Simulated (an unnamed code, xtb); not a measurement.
One start, two levels: ZnCl2 (intended: bonds Zn1–Cl2, Zn1–Cl3), bond Zn1-Cl2 stretched by 1.4 A.

```xyz
3

Zn     0.1940    -0.0499     0.4215
Cl    -1.2768     0.3283    -2.7740
Cl     1.0828    -0.2784     2.3526
```
Charge 0, spin multiplicity 3.

With GFN2-xTB as run in xtb the first stationary point (saddle of order 2, 55i, 55i cm⁻¹; D∞h) lies 5.24 kcal/mol below the start; after following the imaginary mode down by a further 16.5 kcal/mol, the intended bonds are there; point group C2v.

Q: What does PBE0/def2-TZVP, unrestricted as run in the unnamed code give from the same start?

A: A different structure: the first stationary point (no bound minimum reached, the pieces drift apart) lies 0.70 kcal/mol below the start; it ends as separated ClZn + Cl (closest contact Zn1···Cl2 4.4 Å); point group C∞v.
Bonds (Å): Zn1–Cl3 2.161; closest contact between the pieces: Zn1···Cl2 4.41. The multiplicity was held at 3; other spin states were not compared, and one may lie lower.
GFN2-xTB: This xTB method has no spin polarisation; the multiplicity only sets the occupations.
PBE0: Another start of this set ends 18.4 kcal/mol lower at this level (the intended structure, bonds Zn1–Cl2, Zn1–Cl3; C2v).
PBE0: <S²> = 2.01.
PBE0: Which piece holds the spin is not read from the run.
PBE0: Distances between the pieces and their soft modes are only loosely converged. Bonds are judged by distance (1.2 times the sum of covalent radii, 1.32 for bridging hydrogen, 1.5 where pieces are held stiffly; atoms across a flat four-ring of two O, N, S or halogen bridges, and doubly bridged s-block atoms, are not joined).
